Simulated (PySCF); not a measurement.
## Bond length, frequency and bond energy of BiAt by level of theory

State: ³Σ⁻ (triplet), unpaired electrons π ↑↑. Set-up: PySCF, scalar-relativistic core potentials, basis sets Bi cc-pVDZ-PP with ECP60, At cc-pVDZ-PP with ECP60. De refers to Bi + At in their high-spin ground configurations, without counterpoise correction. The functionals are run spin-unrestricted. A positive dipole means Bi(−)At(+).

```tsv
Level	Re (Å)	ωe (cm⁻¹)	De (eV)	μ (D)
UHF	2.939	133	0.69	-3.10
UHF-MP2	2.900	155	1.56	n/a
UHF-SCS-MP2	2.910	155	1.48	n/a
UHF-CCSD	2.930	140	1.46	n/a
UHF-CCSD(T)	2.932	140	1.54	n/a
PBE	2.901	143	2.30	-1.74
BLYP	2.940	137	2.23	-1.73
BP86	2.905	143	2.29	-1.74
r²SCAN	2.891	146	2.07	-2.03
PBE0	2.880	148	2.07	-2.10
LC-ωPBE	2.854	155	1.70	-2.47
B2PLYP	2.906	145	1.91	-2.51
```

The bond length runs from 2.854 Å (LC-ωPBE) to 2.940 Å (BLYP). De spans 0.69 eV (UHF, mean field) to 2.30 eV (PBE, GGA). Correlation at CCSD(T) changes the Hartree–Fock bond energy by +0.85 eV; the triples alone change it by +0.08 eV.

Correlated steps freeze 8 core orbitals. Correlated levels converge slowly with the basis: in double zeta they bind strong bonds too weakly, by up to about 1 eV, and carry superposition errors of some tenths. These are scalar-relativistic numbers at best; spin–orbit coupling would shift them, the dissociation energy most. B2PLYP dipoles, levels and charges come from its SCF part alone. The state was picked by a PBE0 search and need not be the measured ground state.
